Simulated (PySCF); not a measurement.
Positional isomers: benzothiophene methyl+silyl. Isolated molecules, 0 K electronic values unless said otherwise. Strings in code marks are SMILES. All members: neutral, multiplicity 1. Level: B3LYP-D3(BJ)/def2-TZVP // B3LYP-D3(BJ)/def2-SVP (PySCF). B3LYP has the VWN-RPA correlation part, as in Gaussian. Delta-SCF ions had no search for a lower state.  The removal energy is E(N − 1 electrons) − E(N electrons) at the parent's geometry; ε(HOMO) is measured against the vacuum level.

| species | −ε(HOMO) (eV) | vertical ionisation energy (Delta-SCF) (eV) |
|---|---|---|
| `Cc1c([SiH3])sc2ccccc12` | 6.07 | 7.78 |
| `Cc1c([SiH3])ccc2sccc12` | 6.10 | 7.82 |
| `Cc1cc2sccc2cc1[SiH3]` | 6.14 | withheld |
| `Cc1ccc([SiH3])c2ccsc12` | 6.18 | 7.89 |
| `Cc1cc([SiH3])c2sccc2c1` | 6.18 | 7.91 |
| `Cc1cc([SiH3])cc2ccsc12` | 6.19 | 7.90 |

### Question
Fit vertical ionisation energy (Delta-SCF) = a + b·x to the 5 complete rows by least squares, with x = −ε(HOMO) in eV. Give a, b and the rms residual, and predict the withheld value.

### Answer
Means of the 5 rows: x̄ = 6.144, ȳ = 7.86 eV. Σ(x − x̄)² = 0.01212 and Σ(x − x̄)(y − ȳ) = 0.0124, so b = 1.023 and a = ȳ − b·x̄ = 1.575 eV. The rms residual is 0.008 eV. At x = 6.14 the line gives 7.86 eV. The run for `Cc1cc2sccc2cc1[SiH3]` gave 7.88 eV, so the line is off by 0.02 eV, more than twice the rms residual.

Codes: PySCF.
